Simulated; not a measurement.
Initial-state core-level shifts of neutral actinium when its valence configuration changes from [Rn] 6d1 7s2. Calculated with a radial shooting solver on a logarithmic mesh with Libxc functionals: scalar-relativistic Kohn-Sham, LDA (Slater exchange, Perdew-Wang correlation), spin-unpolarised, spherical densities, finite nucleus; Fermi nuclear charge, rms radius 5.6697 fm. Shifts are changes of the shell-averaged eigenvalues in eV (positive: less bound); the change of the density at the nucleus, which sets a Mossbauer isomer shift, is in e/bohr^3, on a base of 5.286e+06.

valence,2s,4p,4f,6p,density at nucleus
6d1 7s1 7p1,-1.333,-1.337,-1.336,-1.270,-100.6
6d2 7s1,+0.816,+0.805,+0.805,+0.724,-120.2
6d2 7p1,-0.423,-0.440,-0.439,-0.478,-223.9
5f2 6d1,+1.304,+1.505,+1.531,-0.190,-266.7
5f1 6d1 7p1,+1.140,+1.287,+1.306,-0.013,-256.4
5f2 7p1,+1.641,+1.912,+1.944,-0.187,-276.6
6d3,+1.427,+1.408,+1.409,+1.279,-226.9
5f1 7s2,+0.908,+1.060,+1.077,-0.139,-30.1
5f3,+1.754,+2.072,+2.110,-0.320,-284.3

Time and hardware: 10 timed runs behind this took 0.15 to 2.5 s of wall time each (median 0.25 s), on one thread (processor not recorded).
